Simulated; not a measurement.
Species: Ti+. Configuration: [Ar] 4s2 3d(up 1, down 0) (not the ground configuration). Calculated with a radial shooting solver on a logarithmic mesh with Libxc functionals: scalar-relativistic Kohn-Sham, r2SCAN, spin-polarised, spherical densities, finite nucleus; meta-GGA in the generalised Kohn-Sham scheme; Fermi nuclear charge, rms radius 3.5921 fm.

Normalised radial functions P(r) = r R(r), r in bohr:

```
   r/bohr * 3s up, o 4s down (the largest magnitude, 1.1, reaches the edge; | marks zero, & curves that meet)
 0.003882                             |o*
 0.005095                             |o *
 0.006634                             |o *
 0.008639                             |o  *
  0.01125                             | o  *
  0.01476                             | o   *
  0.01923                             | o    *
  0.02503                             | o     *
   0.0326                             | o     *
  0.04279                             | o     *
  0.05572                             | o   *
  0.07255                             |o  *
  0.09447                            *o
    0.124                       *   o |
   0.1615                  *      o   |
   0.2102               *         o   |
   0.2738                 *       o   |
   0.3593                        *   o|
   0.4679                             |  o    *
   0.6093                             |     o             *
   0.7933                             |      o                   *
    1.033                             |   o                     *
    1.356                          o  |                 *
    1.766                   o         |        *
    2.299              o              |  *
    2.994              o              |*
    3.929                  o          *
    5.117                       o     *
    6.662                           o *
    8.675                             &
```

3s up: eigenvalue -78.554 eV, 2 radial nodes at r = 0.0913, 0.400 bohr, <r> = 0.996 bohr, 90 % of the charge inside 1.49 bohr. 4s down: eigenvalue -11.861 eV, 3 radial nodes at r = 0.0910, 0.388, 1.22 bohr, <r> = 3.07 bohr, 90 % of the charge inside 4.49 bohr.

Run time: the run behind this took 0.17 s (wall time) on one thread (processor not recorded).
